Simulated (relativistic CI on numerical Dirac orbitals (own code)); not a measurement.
Radial Dirac CI calculation of Pt XLIX.

Command:

```sh
python run_levels.py task.json out
```

Input:

```
atom Pt  Z=78  charge=48  electrons=30
nucleus A=195  rms_radius_fm=5.4270
hamiltonian dirac-coulomb  breit=on  qed=on  c_scale=1
orbitals kli  potential=per-configuration
slater_scale 1
correlation none
mixing on
grid step=0.008 r_max=3
scf mixing=0.4 start=green max_iterations=150 tolerance=2e-08 node_fill=0.05
configurations
  [Ar] 3d10 4s2
  [Ar] 3d10 4s 4p
  [Ar] 3d10 4p2
  [Ar] 3d10 4s 4d
  [Ar] 3d10 4s 4f
end
```

Output:

```
SCF 1: [Ar] 3d10 4s2
 iter      energy (Ha)   residual   last orbital (Ha)
    1    -16601.292699   7.30e+00   -141.38430
    2    -16722.360817   4.16e+00   -123.12647
    3    -16778.009766   2.22e-01   -102.16852
    4    -16778.272131   1.48e-01   -102.19331
    5    -16778.348858   8.28e-04   -101.61774
    6    -16778.348896   1.68e-04   -101.61770
    7    -16778.348899   2.53e-05   -101.61727
    8    -16778.348899   3.92e-07   -101.61734
    9    -16778.348899   2.76e-07   -101.61734
   10    -16778.348899   8.11e-10   -101.61734
SCF 2: [Ar] 3d10 4s 4p
 iter      energy (Ha)   residual   last orbital (Ha)
    1    -16593.435126   7.30e+00   -131.89002
    2    -16715.184044   4.16e+00   -113.84244
    3    -16771.028494   2.21e-01    -93.51940
    4    -16771.297684   1.46e-01    -93.55622
    5    -16771.370159   7.05e-04    -93.00282
    6    -16771.370189   1.37e-04    -93.00183
    7    -16771.370196   2.26e-05    -93.00126
    8    -16771.370196   4.65e-07    -93.00131
    9    -16771.370196   3.16e-07    -93.00131
   10    -16771.370196   1.10e-09    -93.00131
SCF 3: [Ar] 3d10 4p2
 iter      energy (Ha)   residual   last orbital (Ha)
    1    -16585.046724   7.32e+00   -131.89002
    2    -16707.527719   4.16e+00   -113.76298
    3    -16763.604661   2.21e-01    -93.37880
    4    -16763.876205   1.45e-01    -93.41621
    5    -16763.946979   8.38e-04    -92.85642
    6    -16763.947006   1.57e-04    -92.85621
    7    -16763.947014   2.23e-05    -92.85569
    8    -16763.947014   4.33e-07    -92.85575
      ... 12 steps not shown
SCF 5: [Ar] 3d10 4s 4f
 iter      energy (Ha)   residual   last orbital (Ha)
    1    -16574.102977   7.31e+00   -122.52182
    2    -16698.556211   4.16e+00   -101.70799
    3    -16755.286176   2.28e-01    -79.65401
    4    -16755.621848   1.31e-01    -79.46498
    5    -16755.673968   1.12e-03    -78.84537
    6    -16755.673989   6.25e-04    -78.84987
    7    -16755.673968   1.39e-05    -78.84685
    8    -16755.673967   2.23e-06    -78.84691
    9    -16755.673967   3.41e-07    -78.84691
   10    -16755.673967   1.01e-08    -78.84691
orbital energies (Ha): 2p1/2 -576.8661  2p3/2 -513.2057  3s -206.9356  3p1/2 -197.9313  3p3/2 -183.2994  3d3/2 -168.7446  3d5/2 -165.5400  4s -101.6173
configuration averages (Ha): Dirac-Coulomb, Breit, QED
  4s2                         -16778.348899   19.709081   14.151935
  4s 4p                       -16771.370196   19.723689   14.094010
  4p2                         -16763.947014   19.739144   14.036013
  4s 4d                       -16762.856739   19.670610   14.085303
  4s 4f                       -16755.673967   19.638502   14.085040
levels: no., configuration, term, J, E (cm-1), weight
   1 4s2                    1S   0                0.0  0.99
   2 4s 4p                  3P*  0           766373.1  1.00
   3 4s 4p                  3P*  1           835391.6  0.75
   4 4p2                    3P   0          1763977.1  0.70
   5 4s 4p                  3P*  2          1833433.5  1.00
   6 4s 4p                  1P*  1          2001533.5  0.75
   7 4p2                    3P   1          2769446.4  1.00
   8 4p2                    1D   2          2780246.0  0.63
   9 4s 4d                  3D   1          3230739.7  1.00
  10 4s 4d                  3D   2          3267822.3  0.79
  11 4s 4d                  3D   3          3455551.4  1.00
  12 4s 4d                  1D   2          3525583.2  0.70
  13 4p2                    3P   2          3886455.6  0.56
  14 4p2                    1S   0          3953195.3  0.70
lowest total energy -16744.555723 Ha
end: converged
```

Against the reference input this run has: grid step 0.008. The reference run ends at -16744.555605 Ha with Breit and QED terms.

Run time about 0.22 s of CPU on one thread of Neoverse-V2 (shared host).
